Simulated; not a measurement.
Problem. Po V, 80 electrons, occupied as [Hg] (the NIST ground configuration). All-electron calculation, scalar-relativistic Kohn-Sham, PBE, spin-polarised, spherical densities, finite nucleus; Fermi nuclear charge, rms radius 5.5628 fm. Program: a radial shooting solver on a logarithmic mesh with Libxc functionals. Some entries of the table are withheld. Estimate them.

orbital  occ.  eigenvalue (hartree)  r(max) (bohr)  <r> (bohr)
1s          2             -3426.948       0.009481     0.01554
2s          2             -619.8027        0.05526     0.06539
2p          6             -529.1468        0.04622     0.05968
3s          2                   (1)            (2)      0.1687
3p          6                   (3)         0.1565      0.1711
3d         10             -100.1536         0.1275         (4)
4s          2             -36.40556         0.3496      0.3701
4p          6             -27.94136         0.3697      0.3954
4d         10             -18.37236         0.3748      0.4142
4f         14              -7.86851         0.3346      0.4289
5s          2              -7.80812         0.7530      0.8092
5p          6              -5.39667         0.8392      0.9194
5d         10                   (5)         0.9951       1.156
6s          2              -1.97816          1.720       1.884
6p          0              -1.44553          2.057       2.268

Solution. 
(1) 3s eigenvalue (hartree): -151.5744
(2) 3s r(max) (bohr): 0.1559
(3) 3p eigenvalue (hartree): -125.7500
(4) 3d <r> (bohr): 0.1551
(5) 5d eigenvalue (hartree): -2.70061

The run behind this needed 0.27 s on one thread (processor not recorded).
